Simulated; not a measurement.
Reaction (formal exchange of groups at a C–O bond): `C#COC(C)O` + `[SH][InH2]` → `C[CH](O)[InH][SH]` + `C#CO`

Gas-phase electronic energies from the program, PBE0-D4/def2-TZVP geometries. CCSD(T)/CBS adds triple-zeta CCSD(T) − MP2 to the extrapolated MP2 energy (def2 sets, frozen cores). This one scheme is used for every species. Functionals use def2-TZVPP. Elements past krypton have def2 core potentials. For In outer-core shells are correlated without core-valence functions, which leaves a few kJ/mol of doubt a bond. Each species was taken in one conformer, which may not be the lowest.

| level | ΔE (kcal/mol) |
| --- | --- |
| r2SCAN-D4 | 3.8 |
| HF/def2-QZVPP | 10.7 |

(1) What does CCSD(T)/CBS give? (Estimate.)

Largest T1 diagnostic among the species: 0.014.

## Answers

(1) The calculation gave: +1.5 kcal/mol. The listed levels differ from it by 2.3, 9.2 kcal/mol.

From PBE to PBE0 (25 % exact exchange), in def2-TZVPP and without D4, ΔE moves by +1.8 kcal/mol. The D4 term adds −0.9 kcal/mol with B3LYP and −0.5 kcal/mol with PBE0; it sums over pairs of atoms, weighted by their polarisabilities, and B3LYP, whose exchange is more repulsive, gets the larger term.

B3LYP here is the variant with VWN-RPA as its local correlation; programs differ in this.

CCSD(T)/CBS has its own doubt, a few kJ/mol and more with outer-core shells, so smaller differences from it don't rank the levels.

Wall times of runs on species here (5 to 12 atoms): PBE0-D4/def2-TZVPP single point (4 runs), 0.45 to 3 s each on 2 to 4 threads, plus one NVIDIA H100 GPU for one of the runs; PBE0-D4/def2-TZVP vibrational analysis (3 runs), 10 s to 6.3 min each on 2 to 4 threads. They ran on various AMD EPYC and Arm Neoverse processors (where recorded). Some hosts and some GPUs were shared, and the program was a development build.
